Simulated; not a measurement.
A set of 12 reactions (ligand exchange), with CCSD(T)/CBS values in kJ/mol:

```json
{"reaction": "`[AlH2][NH][SiH3]` + `C[O][Ga]([OH])[Br]` → `C[O][Ga]([Br])[O][SiH3]` + `[NH2][AlH2]`", "ΔE": "-45.9"}
{"reaction": "`[CH3][Al]([OH])[SH]` + `[GaH2][SeH]` → `[CH3][Al]([OH])[Se][GaH2]` + H₂S", "ΔE": "-43.7"}
{"reaction": "`[SiH3]S[CH2][GeH3]` + NH₃ → `[NH2][GeH3]` + `CS[SiH3]`", "ΔE": "-8.1"}
{"reaction": "`FBBr` + `[NH2][GeH2][OH]` → `[NH2][GeH2][O]BF` + HBr", "ΔE": "-79.8"}
{"reaction": "`CB(C)[SiH2]Cl` + `C=C=N` → `C=C=NB(C)C` + `[SiH3]Cl`", "ΔE": "-131.0"}
{"reaction": "`[CH3][Sn]([CH3])([CH3])[I]` + HCl → `[CH3][Sn]([CH3])([CH3])[Cl]` + HI", "ΔE": "24.8"}
{"reaction": "`F[SiH](Cl)[GeH2][Cl]` + H₂Se → `[Cl][GeH2][SeH]` + `F[SiH2]Cl`", "ΔE": "-52.4"}
{"reaction": "`COB(O)O[SiH3]` + `CO[SiH](N)O` → `CO[SiH](N)O[SiH3]` + `COB(O)O`", "ΔE": "-29.7"}
{"reaction": "`B[SiH]([SiH3])Cl` + `C[O][Mg][OH]` → `C[O][Mg][O][SiH3]` + `B[SiH2]Cl`", "ΔE": "-118.2"}
{"reaction": "`BO[SiH2]N` + `C[SiH2]O` → `C[SiH2]O[SiH2]N` + `BO`", "ΔE": "-25.1"}
{"reaction": "`FB(Cl)C[SiH3]` + `CCO` → `CCOB(F)Cl` + `C[SiH3]`", "ΔE": "-118.0"}
{"reaction": "`[SiH3][AlH][Cl]` + `NCF` → `FCN[SiH3]` + `[AlH2][Cl]`", "ΔE": "-32.3"}
```

Gas-phase electronic energies from the program, PBE0-D4/def2-TZVP geometries. CCSD(T)/CBS adds triple-zeta CCSD(T) − MP2 to the extrapolated MP2 energy (def2 sets, frozen cores). This one scheme is used for every species. Functionals use def2-TZVPP. B3LYP here is the variant with VWN-RPA as its local correlation; programs differ in this. def2 core potentials past Kr. For Br, Ga, Ge, I, Mg, Se, Sn outer-core shells are correlated without core-valence functions, which leaves a few kJ/mol of doubt a bond. Scalar relativity is left out up to krypton. Each species was taken in one conformer, which may not be the lowest. Close contacts that the SMILES don't draw, and that count in the energies: Ga···O 2.10 Å in `[CH3][Al]([OH])[Se][GaH2]`.

Problem. Give the mean, mean absolute and largest difference (level minus CCSD(T)/CBS, kJ/mol) for: B3LYP-D4, ωB97X-V, PBE, r2SCAN, PBE0, B3LYP, HF/def2-TZVPP, MP2/def2-TZVPP, CCSD/def2-TZVPP, CCSD(T)/def2-TZVPP, MP2/def2-QZVPP, SCS-MP2/def2-QZVPP, HF/CBS(def2), MP2/CBS(def2). (Best estimate.)

Solution. The calculation gave: 
```tsv
level	mean	mean absolute	largest
B3LYP-D4	-1.2	5.1	10.7
ωB97X-V	-0.5	3.2	-9.2
PBE	7.2	9.4	29.4
r2SCAN	0.7	4.2	10.5
PBE0	3.9	5.9	18.8
B3LYP	-1.6	6.1	19.8
HF/def2-TZVPP	-10.8	12.7	-31.0
MP2/def2-TZVPP	-3.5	3.6	-11.5
CCSD/def2-TZVPP	-2.8	2.9	-7.7
CCSD(T)/def2-TZVPP	-1.8	1.9	-6.9
MP2/def2-QZVPP	-2.6	3.8	-11.1
SCS-MP2/def2-QZVPP	-4.4	4.6	-12.7
HF/CBS(def2)	-11.4	13.6	-34.4
MP2/CBS(def2)	-1.7	4.2	-10.4
```

The largest T1 diagnostic in the set is 0.015, for `C=C=N` (customary mark 0.02).

CCSD(T)/CBS is a level of theory with its own doubt, and the functionals carry their triple-zeta basis error, so these figures describe this set and don't rank the functionals.

Wall-clock times of runs on species here (2 to 15 atoms): PBE0-D4/def2-TZVPP single point (48 runs), 0.2 to 14 s each on 2 to 4 threads, plus one NVIDIA H100 GPU for 6 of the runs; B3LYP-D4/def2-TZVPP single point (48 runs), 0.25 to 17 s each on 2 to 4 threads, plus one NVIDIA H100 GPU for 6 of the runs; CCSD(T)/def2-QZVPP single point (16 runs), 0.95 to 77 s each on 2 to 4 threads, plus one NVIDIA H100 GPU for 5 of the runs; MP2/def2-QZVPP single point (31 runs), 3.4 to 40 s each on 2 to 4 threads, plus one NVIDIA H100 GPU for 7 of the runs; PBE0-D4/def2-TZVP relaxation (48 runs), 0.6 s to 2.2 min each on 2 to 4 threads, plus one NVIDIA H100 GPU for 7 of the runs; PBE0-D4/def2-TZVP vibrational analysis (41 runs), 1.5 s to 9.2 min each on 2 to 4 threads, plus one NVIDIA H100 GPU for 4 of the runs. They ran on various AMD EPYC and Arm Neoverse processors (where recorded). Some hosts and some GPUs were shared, so the times are rough. The program was a development build.
